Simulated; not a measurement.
Results of a calculation; reference values are marked as such.
Excited configurations of Cm I: one electron is placed in a higher orbital outside [Rn] 5f7 7s2. The ground configuration is [Rn] 5f7 6d1 7s2. Level of theory: scalar-relativistic Kohn-Sham, PBE, spin-unpolarised, spherical densities, finite nucleus; Fermi nuclear charge, rms radius 5.8153 fm (a radial shooting solver on a logarithmic mesh with Libxc functionals). Excitation = E - E(ground); binding = E(ion) - E, where the ion is the core of charge +1; n* = 1/sqrt(2 binding) in atomic units, and the quantum defect is n - n*.

| outer orbital | excitation (eV) | binding (eV) | n* | quantum defect | eigenvalue (eV) | <r> (bohr) |
|---|---|---|---|---|---|---|
| 6f | 4.280 | 0.931 | 3.822 | 2.178 | -0.426 | 16.68 |
| 7p | 1.355 | 3.856 | 1.878 | 5.122 | -1.950 | 5.375 |
| 7d | 3.700 | 1.511 | 3.000 | 4.000 | -0.722 | 11.31 |
| 7f | 4.554 | 0.657 | 4.550 | 2.450 | -0.367 | 27.98 |

The Delta-SCF ionisation energy is 5.211 eV (NIST Atomic Spectra Database: 5.992 eV, measured). Self-interaction in the functional shifts the binding energies and quantum defects, so they are the method's values and not measured ones. Spin polarisation and multiplet splitting are left out, so open shells lie too high by an amount that depends on their filling. Spin-orbit splitting is averaged out at the scalar-relativistic level.

Beside tabulated values, note that spin-unpolarised runs miss the spin-polarisation part of the exchange energy of open shells, and scalar-relativistic runs lack spin-orbit coupling.

Timing: 6 timed runs behind this took 0.24 to 0.32 s of wall time each (median 0.25 s), on one thread (processor not recorded).
